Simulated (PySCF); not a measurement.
29Si chemical shifts

All values are calculated (PySCF): σ from GIAO-PBE0/pcSseg-1, coordinates at the GFN2-xTB level. A single conformation, non-relativistic, gas phase, fast rotation and ring inversion assumed for equivalent nuclei.

Shieldings were converted by a linear fit to measured shifts: 29Si (scatter 8.9 ppm rms, 25.8 ppm with the 6 outliers that the fit left out vs TMS, solution or neat liquid). Occasional misses reach two or three times the rms, and more in compound classes unlike the fitted ones.

**Question.** Give the 29Si shifts of `C[SiH2]C1=C[C@@H](F)CC[C@@H]1F`, `C=CC[SiH2]/C(CF)=C(/C)F`, `C#CC(=O)OCS[SiH2]C[SiH3]`, `C#CC[C@@H](C)[Si@H]([SiH3])O[SiH3]`, `C=C[Si@@H]([SiH2]O[SiH3])C1CC1`, `C#CC(CC)(CC)C[SiH3]`, `N#C[SiH](C#N)CC(Cl)Cl`, `[SiH3]/C=C/[Si@@H](O[SiH3])C1CC1`.

**Answer.** 
```json
{"compound": "C[SiH2]C1=C[C@@H](F)CC[C@@H]1F", "environment": "silicon bonded to 2 C, 2 H", "δ (ppm)": "-50.1"}
{"compound": "C=CC[SiH2]/C(CF)=C(/C)F", "environment": "silicon bonded to 2 C, 2 H", "δ (ppm)": "-49.0"}
{"compound": "[CH:1]#[C:2][C:3](=[O:4])[O:5][CH2:6][S:7][SiH2:8][CH2:9][SiH3:10]", "environment": "Si8: silicon bonded to C, S, 2 H", "δ (ppm)": "-24.1"}
{"compound": "[CH:1]#[C:2][C:3](=[O:4])[O:5][CH2:6][S:7][SiH2:8][CH2:9][SiH3:10]", "environment": "Si10: silicon bonded to C, 3 H", "δ (ppm)": "-69.3"}
{"compound": "[CH:1]#[C:2][CH2:3][C@@H:4]([CH3:5])[Si@H:6]([SiH3:7])[O:8][SiH3:9]", "environment": "Si6: silicon bonded to C, O, Si, H", "δ (ppm)": "-7.6"}
{"compound": "[CH:1]#[C:2][CH2:3][C@@H:4]([CH3:5])[Si@H:6]([SiH3:7])[O:8][SiH3:9]", "environment": "Si9: silicon bonded to O, 3 H", "δ (ppm)": "-43.7"}
{"compound": "[CH:1]#[C:2][CH2:3][C@@H:4]([CH3:5])[Si@H:6]([SiH3:7])[O:8][SiH3:9]", "environment": "Si7: silicon bonded to Si, 3 H", "δ (ppm)": "-117.5"}
{"compound": "[CH2:1]=[CH:2][Si@@H:3]([SiH2:4][O:5][SiH3:6])[CH:7]1[CH2:8][CH2:9]1", "environment": "Si4: silicon bonded to O, Si, 2 H", "δ (ppm)": "-33.2"}
{"compound": "[CH2:1]=[CH:2][Si@@H:3]([SiH2:4][O:5][SiH3:6])[CH:7]1[CH2:8][CH2:9]1", "environment": "Si3: silicon bonded to 2 C, Si, H", "δ (ppm)": "-38.0"}
{"compound": "[CH2:1]=[CH:2][Si@@H:3]([SiH2:4][O:5][SiH3:6])[CH:7]1[CH2:8][CH2:9]1", "environment": "Si6: silicon bonded to O, 3 H", "δ (ppm)": "-43.2"}
{"compound": "C#CC(CC)(CC)C[SiH3]", "environment": "silicon bonded to C, 3 H", "δ (ppm)": "-72.9"}
{"compound": "N#C[SiH](C#N)CC(Cl)Cl", "environment": "silicon bonded to 3 C, H", "δ (ppm)": "-72.8"}
{"compound": "[SiH3:1]/[CH:2]=[CH:3]/[Si@@H:4]([O:5][SiH3:6])[CH:7]1[CH2:8][CH2:9]1", "environment": "Si4: silicon bonded to 2 C, O, H", "δ (ppm)": "-24.7"}
{"compound": "[SiH3:1]/[CH:2]=[CH:3]/[Si@@H:4]([O:5][SiH3:6])[CH:7]1[CH2:8][CH2:9]1", "environment": "Si6: silicon bonded to O, 3 H", "δ (ppm)": "-42.3"}
{"compound": "[SiH3:1]/[CH:2]=[CH:3]/[Si@@H:4]([O:5][SiH3:6])[CH:7]1[CH2:8][CH2:9]1", "environment": "Si1: silicon bonded to C, 3 H", "δ (ppm)": "-65.7"}
```

Run times: 8 timed runs behind this (PBE0/pcSseg-1 NMR shielding; inputs of 13 to 25 atoms) needed 48 s to 2.4 min of wall time each (median 84 s), on one thread of various Arm Neoverse processors. The hosts were shared with other jobs.
